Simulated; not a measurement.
The numbers below are computed, except where a source is named.
All-electron atom: Og in [Rn] 5f14 6d10 7s2 7p6 (a chosen configuration; the ground configuration is not known).

Level of theory: non-relativistic Kohn-Sham, LDA (Slater exchange, Perdew-Wang correlation), spin-polarised, spherical densities, point nucleus; relativity is left out, which matters for an element this heavy (a radial shooting solver on a logarithmic mesh with Libxc functionals).

Energy parts (Ry):
total: -92632.7796
kinetic: 92613.5345
electron-nucleus: -219193.1853
Hartree: 35222.4116
exchange-correlation: -1275.5404

Orbitals (lengths in bohr, moments of r in powers of bohr; <r^-3> diverges for s and p1/2):
orbital  occ.  eigenvalue (Ry)  <r^-3>
1s          2        -12374.32       -
2s          2        -2259.651       -
2p          6        -2204.026   61100
3s          2        -621.4893       -
3p          6        -592.6764   14560
3d         10        -538.6128    2718
4s          2        -182.2620       -
4p          6        -167.8224    4219
4d         10        -140.5716   746.2
4f         14        -102.0444   216.1
5s          2        -48.33338       -
5p          6        -41.81221    1249
5d         10        -29.83687   201.7
5f         14        -14.13026   47.47
6s          2         -9.73933       -
6p          6         -7.33950   291.0
6d         10         -3.33351   36.65
7s          2         -1.10807       -
7p          6         -0.54784   35.77

The highest occupied level is 7p at -7.454 eV. Summed over all electrons, <r^2> = 107.5 bohr^2, which gives a Langevin (diamagnetic) susceptibility term of -85.1 x 10^-6 cm^3/mol. The electron density at the nucleus is 1.194e+06 e/bohr^3. The density falls to 0.001 e/bohr^3 at r = 4.91 bohr.

The calculation behind this needed 0.33 s of wall time on one thread (processor not recorded).
